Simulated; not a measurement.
Bonds to the group Y in Y-Te(OH). Isolated molecules, 0 K electronic values unless said otherwise. Each species was relaxed from one start; no search for lower structures was made at this level. In the def2 sets, heavy atoms carry core potentials. Strings in code marks are SMILES.

Level of theory: CAM-B3LYP-D3(BJ)/def2-TZVP // B3LYP-D3(BJ)/def2-SVP. All candidates: neutral, multiplicity 1.

```yaml
LUMO: -0.54 eV
HOMO: -7.23 eV
HOMO–LUMO gap: 6.69 eV
```

**Question.** Which member has these values?
(A) `O[Te]c1ccccc1` (H–O–Te–C torsion 87°, O–Te–C–C torsion 9°)
(B) `C=C[Te]O` (C–C–Te–O torsion -3°, C–Te–O–H torsion -87°)
(C) `O[Te]CC(F)(F)F` (H–O–Te–C torsion -81°, O–Te–C–C torsion 80°)
(D) `O[Te]C1CCCC1` (H–O–Te–C torsion -89°, O–Te–C–C torsion 46°)

**Answer.** D, `O[Te]C1CCCC1` (H–O–Te–C torsion -89°, O–Te–C–C torsion 46°). The others give `O[Te]c1ccccc1` (H–O–Te–C torsion 87°, O–Te–C–C torsion 9°): -0.81 eV, -7.16 eV, 6.35 eV; `O[Te]CC(F)(F)F` (H–O–Te–C torsion -81°, O–Te–C–C torsion 80°): -0.98 eV, -7.84 eV, 6.86 eV; `C=C[Te]O` (C–C–Te–O torsion -3°, C–Te–O–H torsion -87°): -0.79 eV, -7.26 eV, 6.48 eV
